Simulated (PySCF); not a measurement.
PySCF input:

```python
from pyscf import gto, scf, dft

mol = gto.M(
    atom='''
    Li   -0.00000000   -0.00000000   -1.81701305
    Cl    0.00000000    0.00000000    0.32064936
    ''',
    basis='def2-tzvpd',
    charge=-1,
    spin=1,
    symmetry='C2v',
    verbose=4,
)

mf = dft.UKS(mol, xc='mn15').density_fit(auxbasis='def2-universal-jkfit')
mf.grids.level = 4
mf.conv_tol = 1e-9
mf.max_cycle = 100
mf.max_memory = 1500
mf.kernel()
if not mf.converged:
    mf = mf.newton()
    mf.kernel(mf.make_rdm1())
mf.analyze()
```

Predict the final energy.

-467.73131 Eh (MN15/def2-TZVPD).
